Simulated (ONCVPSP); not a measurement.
## Pseudopotential generation for nickel (Ni): ONCV, PBE, scalar-relativistic.

Input for ONCVPSP 4.0.1:

```
# ATOM AND REFERENCE CONFIGURATION
# atsym  z   nc   nv     iexc    psfile
  Ni 28.00    3    5        4      upf
#
#   n    l    f
    1    0    2.00
    2    0    2.00
    2    1    6.00
    3    0    2.00
    3    1    6.00
    3    2    8.00
    4    0    1.75
    4    1    0.25
#
# PSEUDOPOTENTIAL AND OPTIMIZATION
# lmax
    2
#
#   l,   rc,      ep,       ncon, nbas, qcut
    0    1.35    0.00    5    8   10.40
    1    1.10    0.00    4    7   12.10
    2    0.75    0.00    4    7   13.00
#
# LOCAL POTENTIAL
# lloc, lpopt,  rc(5),   dvloc0
    2    5    0.75    0.00
#
# VANDERBILT-KLEINMAN-BYLANDER PROJECTORs
# l, nproj, debl
    0    2    0.70
    1    2    3.70
    2    0    3.50
#
# MODEL CORE CHARGE
# icmod, fcfact, rcfact
    0    0.00    0.00
#
# LOG DERIVATIVE ANALYSIS
# epsh1, epsh2, depsh
   -6.00    5.00    0.04
#
# OUTPUT GRID
# rlmax, drl
    6.00    0.01
#
# TEST CONFIGURATIONS
# ncnf
    4
# nvcnf
#   n    l    f
    5
    3    0    2.00
    3    1    6.00
    3    2    8.00
    4    0    2.00
    4    1    0.00
#
    5
    3    0    2.00
    3    1    6.00
    3    2    8.00
    4    0    1.00
    4    1    0.00
#
    5
    3    0    2.00
    3    1    6.00
    3    2    8.00
    4    0    0.00
    4    1    0.00
#
    5
    3    0    2.00
    3    1    6.00
    3    2    8.50
    4    0    1.50
    4    1    0.00
#
```

Command:

```bash
oncvpsp.x < Ni.dat > Ni.out
```

The program printed (shortened: citation, most of the input echo, consistency checks and plot data are left out):

```
ONCVPSP  (Optimized Norm-Conservinng Vanderbilt PSeudopotential)
scalar-relativistic version 4.0.1

#   n    l    f        energy (Ha)
    1    0    2.00    -3.0181292E+02
    2    0    2.00    -3.6100539E+01
    2    1    6.00    -3.1060471E+01
    3    0    2.00    -4.1011710E+00
    3    1    6.00    -2.6433389E+00
    3    2    8.00    -3.4553566E-01
    4    0    1.75    -2.2017916E-01
    4    1    0.25    -5.4610944E-02

Reference configufation results
  iterations    38
  all-electron total energy (Ha)   -1.52049621D+03

Begin loop to  construct optimized pseudo wave functions
and semi-local pseudopoentials for all angular momenta

Calculating optimized projector #   1

 for l=   0

    Fraction of norm inside rc  0.968862
    Optimizing pswf for qcut=  10.41 a_B^-1,  ecut=  54.22 Ha
    Residual kinetic energy error=  3.63D-06 Ha

    Energy error per electron        Cutoff
         Ha          eV             Ha
         0.01000     0.27211       28.21
         0.00100     0.02721       38.22
         0.00010     0.00272       45.53
         0.00001     0.00027       51.52

Calculating optimized projector #   2

 for l=   0

    Fraction of norm inside rc  0.053301
    Optimizing pswf for qcut=  10.41 a_B^-1,  ecut=  54.22 Ha
    Residual kinetic energy error=  1.89D-06 Ha

    Energy error per electron        Cutoff
         Ha          eV             Ha
         0.01000     0.27211        9.60
         0.00100     0.02721       31.96
         0.00010     0.00272       42.10
         0.00001     0.00027       49.29

Calculating optimized projector #   1

 for l=   1

    Fraction of norm inside rc  0.853658
    Optimizing pswf for qcut=  12.12 a_B^-1,  ecut=  73.41 Ha
    Residual kinetic energy error=  7.20D-08 Ha

    Energy error per electron        Cutoff
         Ha          eV             Ha
         0.01000     0.27211       33.32
         0.00100     0.02721       42.86
         0.00010     0.00272       51.30
         0.00001     0.00027       58.71

Calculating optimized projector #   2

 for l=   1

    Fraction of norm inside rc  0.011778
    Optimizing pswf for qcut=  12.12 a_B^-1,  ecut=  73.41 Ha
    Residual kinetic energy error=  2.08D-08 Ha

    Energy error per electron        Cutoff
         Ha          eV             Ha
         0.01000     0.27211       17.99
         0.00100     0.02721       29.00
         0.00010     0.00272       38.40
         0.00001     0.00027       46.62

Calculating optimized projector #   1

 for l=   2

    Fraction of norm inside rc  0.403488
    Optimizing pswf for qcut=  12.98 a_B^-1,  ecut=  84.22 Ha
    Residual kinetic energy error=  2.66D-02 Ha

    Energy error per electron        Cutoff
         Ha          eV             Ha
         0.01000     0.27211      136.83
         0.00100     0.02721      287.41
         0.00010     0.00272      334.15
         0.00001     0.00027      520.79

Construct Vanderbilt / Kleinmman-Bylander projectors

B matrix Hermiticity error, ll=   0
   1   2    4.1668E-04

  Orthonormal projector coefficients  3.0911E+01  5.3028E+00

B matrix Hermiticity error, ll=   1
   1   2    1.6086E-04

  Orthonormal projector coefficients  2.4246E+01  1.5081E+01

Pseudoatom total energy -170.002205

Diagnostic tests using Vanderbilt-Kleinman-Bylander pseudopotentials
  1 or more projectors used as specified by nproj input data

   l    rcore       rmatch      e in        delta e   norm test  slope test

   0   1.3515116   1.3925464  -4.1011710   0.0000050   1.0002068   1.0001831
   0   1.3515116   1.3925464  -0.2201792   0.0000041   1.0000359   1.0000291

   1   1.1027788   1.1362616  -2.6433389   0.0000140   1.0001675   1.0001970
   1   1.1027788   1.1362616  -0.0546109   0.0000045   1.0001496   1.0000990

   2   0.7519997   0.7748320  -0.3455357   0.0000517   1.0000216   0.9999639

 Testing for bound ghosts
   n   l    E NL Schr. Eq   E Basis Diag.   E Cutoff

   1   0       -4.101166       -4.097191    144.86
   2   0       -0.220175       -0.112795    144.86

   2   1       -2.643325       -2.640961    183.48
   3   1       -0.054606        0.436312    183.48

 Testing for highly-localized positive-energy ghosts
       l    <radius>/rc     E Basis Diag.   E Cutoff

       0        0.505910        7.061441    144.86  WARNING - GHOST(+)

Test configuration 0

   n   l     f        eae           eps        diff
   1   0  2.0000 -301.81291639
   2   0  2.0000  -36.10053925
   2   1  6.0000  -31.06047135
   3   0  2.0000   -4.10117101   -4.10116599    5.02D-06
   3   1  6.0000   -2.64333894   -2.64332497    1.40D-05
   3   2  8.0000   -0.34553566   -0.34548397    5.17D-05
   4   0  1.7500   -0.22017916   -0.22017506    4.10D-06
   4   1  0.2500   -0.05461094   -0.05460646    4.48D-06

    Total energies and differences
      AE_ref= -1.52049621D+03  AE_tst= -1.52049621D+03  dif=  0.00D+00
      PS_ref= -1.70002205D+02  PS_tst= -1.70002205D+02  dif= -1.56D-12
      PSP excitation error=  1.56D-12

Test configuration 1

   n   l     f        eae           eps        diff
   1   0  2.0000 -301.79302479
   2   0  2.0000  -36.08165790
   2   1  6.0000  -31.04152425
   3   0  2.0000   -4.08135507   -4.08141629   -6.12D-05
   3   1  6.0000   -2.62346029   -2.62346893   -8.64D-06
   3   2  8.0000   -0.32611809   -0.32605194    6.61D-05
   4   0  2.0000   -0.20737762   -0.20737750    1.24D-07

    Total energies and differences
      AE_ref= -1.52049621D+03  AE_tst= -1.52053716D+03  dif= -4.10D-02
      PS_ref= -1.70002205D+02  PS_tst= -1.70043168D+02  dif= -4.10D-02
      PSP excitation error=  5.08D-06

Test configuration 2

   n   l     f        eae           eps        diff
   1   0  2.0000 -302.12970706
   2   0  2.0000  -36.41105929
   2   1  6.0000  -31.37153017
   3   0  2.0000   -4.41610021   -4.41573354    3.67D-04
   3   1  6.0000   -2.95872329   -2.95852933    1.94D-04
   3   2  8.0000   -0.65871516   -0.65871247    2.68D-06
   4   0  1.0000   -0.48450941   -0.48446778    4.16D-05

    Total energies and differences
      AE_ref= -1.52049621D+03  AE_tst= -1.52019455D+03  dif=  3.02D-01
      PS_ref= -1.70002205D+02  PS_tst= -1.69700538D+02  dif=  3.02D-01
      PSP excitation error= -1.43D-05

Test configuration 3

psatom: WARNING lschvkbb convergence error n,l,iter=   3   1   4
ea(ii),et,emin,emax -5.917704E-02 -6.509474E-02 -6.509474E-02 -6.509474E-02
run_config: WARNING for fully non-local PS atom, stg. 1
 WARNING no output for configuration 4

Test configuration 4

   n   l     f        eae           eps        diff
   1   0  2.0000 -301.69375365
   2   0  2.0000  -35.97060660
   2   1  6.0000  -30.93160879
   3   0  2.0000   -3.98142585   -3.98067139    7.54D-04
   3   1  6.0000   -2.52622572   -2.52578187    4.44D-04
   3   2  8.5000   -0.24196908   -0.24190991    5.92D-05
   4   0  1.5000   -0.18516032   -0.18513328    2.70D-05

    Total energies and differences
      AE_ref= -1.52049621D+03  AE_tst= -1.52058063D+03  dif= -8.44D-02
      PS_ref= -1.70002205D+02  PS_tst= -1.70086599D+02  dif= -8.44D-02
      PSP excitation error= -3.16D-05
```

The run took about 3.9 s on one core of a shared server CPU.
